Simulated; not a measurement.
Stretching the B1–Cl4 bond in BClH2 (SMILES BCl) (multiplicity 1 held, fragments rigid). Energies count from the point at 1.742 Å.
Geometry at that point (charge 0, multiplicity 1):
```xyz
4

B     -0.0167    -0.3990    -1.1183
H     -1.0656    -0.4900    -1.6631
H      1.0164    -0.6832    -1.6253
Cl     0.0078     0.1864     0.5224
```

R- and RO- levels are restricted; in cc, def2 and unpolarised 6-31G sets they are followed outwards from rest. Active spaces are followed from a long bond inwards. Curves can end on different states.

Frozen-core correlation.

Programs: an electronic-structure code (Gaussian orbitals). Each number belongs to the level named beside it.

Energies in kJ/mol.

```
R (Å)  R-SCS-MP2/cc-pV(D+d)Z  R-CCSD(T)/cc-pV(D+d)Z  CASSCF(6,4)/cc-pV(D+d)Z  FIC-MRCISD+Q on CASSCF(6,4)/cc-pV(D+d)Z
-----  ---------------------  ---------------------  -----------------------  ---------------------------------------
1.394                    293                    295                      301                                      295
1.568                     56                     56                       61                                       57
1.742                      0                      0                        0                                        0
1.916                     26                     25                       19                                       25
2.091                     85                     84                       69                                       83
2.352                    189                    186                      159                                      184
2.613                    288                    280                      244                                      277
3.049                    423                    399                      351                                      394
3.484                    520                    457                      409                                      460
4.007                    596                    428                      435                                      491
4.704                    641                    253                      443                                      500
5.575                    635                     83                      444                                      502
```

Doubts at one or more of the structures used: a restricted determinant that unrestricted orbitals would lower (R-SCS-MP2/cc-pV(D+d)Z, R-CCSD(T)/cc-pV(D+d)Z); other coupled-cluster roots lie near (R-CCSD(T)/cc-pV(D+d)Z); T1 above 0.05 (R-CCSD(T)/cc-pV(D+d)Z); active orbitals that take no part (CASSCF(6,4)/cc-pV(D+d)Z, FIC-MRCISD+Q on CASSCF(6,4)/cc-pV(D+d)Z).

The program is an electronic-structure code.
